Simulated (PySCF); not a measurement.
Computed structure and properties of [Th(MeCOO)2]2+

System: [Th(MeCOO)2]2+ (singlet); start: displaced along the imaginary mode (C2). Method: PySCF 2.14.0, RKS B3LYP, Th Stuttgart RSC 1997 with ECP60, O def2-SVP, C def2-SVP, H def2-SVP; non-relativistic Hamiltonian with scalar-relativistic core potentials where named; density fitting; no spin-orbit coupling.

Input of the relaxation:

```python
mol = gto.M(atom='''
Th     0.00169     0.00000    -0.00000
O      0.76307     0.75879     1.98932
O     -0.77244    -0.78835     1.98390
C     -0.01174    -0.01506     2.70446
C     -0.00406    -0.01485     4.16982
H     -0.85736    -0.60218     4.57654
H      0.98221    -0.47112     4.50046
H      0.01712     1.05162     4.54359
O      0.76307    -0.75879    -1.98932
O     -0.77244     0.78835    -1.98390
C     -0.01174     0.01506    -2.70446
C     -0.00406     0.01485    -4.16982
H     -0.85736     0.60218    -4.57654
H      0.98221     0.47112    -4.50046
H      0.01712    -1.05162    -4.54359''',
    basis={'Th': 'Stuttgart RSC 1997', 'O': 'def2-SVP', 'C': 'def2-SVP', 'H': 'def2-SVP'},
    ecp={'Th': 'Stuttgart RSC 1997'},
    charge=2, spin=0)
mf = dft.RKS(mol, xc='B3LYP')
mf.grids.atom_grid = (50, 194)  # f atoms: unpruned, at least (60, 302)
mf = mf.density_fit()  # fitting sets: Th AutoAux, O def2-universal-JKFIT, C def2-universal-JKFIT, H def2-universal-JKFIT
mf.conv_tol = 1e-08; mf.max_cycle = 55
mf.kernel(dm0)  # dm0: converged density of the start geometry
# quasi-Newton relaxation in Cartesian coordinates to a largest gradient under 0.00045 Eh/bohr, steps kept in the point group
```

Run from Python with OMP_NUM_THREADS=4; the lines above give its settings. Where DIIS fails, smearing, a level shift and second-order steps follow.
It took 87 s on 4 threads of Arm Neoverse V1, with other jobs on the host, from the converged density of the start.

Course of the relaxation:

| step | energy above end (eV) | largest force component within the symmetry (eV/Å) |
| --- | --- | --- |
| 0 | 0.0537 | 0.786 |
| 1 | 0.0002 | 0.039 |
| 2 | 0.0001 | 0.017 |
| 3 | 0.0000 | 0.016 |

Relaxed geometry (C2):

```xyz
15

Th    0.0026    0.0000    0.0000
O     0.7644    0.7611    1.9881
O    -0.7714   -0.7851    1.9855
C    -0.0085   -0.0127    2.7043
C     0.0004   -0.0128    4.1692
H    -0.8418   -0.5882    4.5747
H     0.9571   -0.4664    4.5002
H     0.0162    1.0264    4.5412
O     0.7644   -0.7611   -1.9881
O    -0.7714    0.7851   -1.9855
C    -0.0085    0.0127   -2.7043
C     0.0004    0.0128   -4.1692
H    -0.8418    0.5882   -4.5747
H     0.9571    0.4664   -4.5002
H     0.0162   -1.0264   -4.5412
```

| contact | Å |
| --- | --- |
| Th1–O2 (MeCOO) | 2.261 |
| Th1–O9 (MeCOO) | 2.261 |

On the finer grid (75, 302):

The HOMO is -17.78 eV. The LUMO is -12.14 eV. The dipole about the centre of mass is 0.33 D, the set of Mulliken populations of Th1 outside the core potential is s 4.20, p 12.28, d 11.04, f 0.74 and the D3(BJ) dispersion energy (not in the energies) is -0.604 eV.

```
atom  Mulliken (e)  Löwdin (e)  spin (e)
 Th1          1.74        0.59      0.00
  O2         -0.36        0.03      0.00
  O3         -0.35        0.04      0.00
  C4          0.36        0.33      0.00
  C5          0.08       -0.01      0.00
  H6          0.12        0.09      0.00
  H7          0.14        0.12      0.00
  H8          0.13        0.11      0.00
  O9         -0.36        0.03      0.00
 O10         -0.35        0.04      0.00
 C11          0.36        0.33      0.00
 C12          0.08       -0.01      0.00
 H13          0.12        0.09      0.00
 H14          0.14        0.12      0.00
 H15          0.13        0.11      0.00
```

No frequency check is given for this geometry.

Taking off one MeCOO (charge -1, singlet; the rest: singlet) in vacuum, both parts rigid, costs 22.41 eV; the small basis without counterpoise inflates it. Most of it is the attraction of opposite charges; other ways to part are cheaper, and one spin state was tried for the rest.

Rigid scan of MeCOO along the line from its metal:

distance to the donors' midpoint (Å), energy (eV) and a bar:
```
     1.69      1.436 ##############################
     1.79      0.568 ############
     1.89      0.127 ###
     1.99      0.000 
     2.09      0.100 ##
```

One start shape was tried, so this needn't be the lowest isomer.
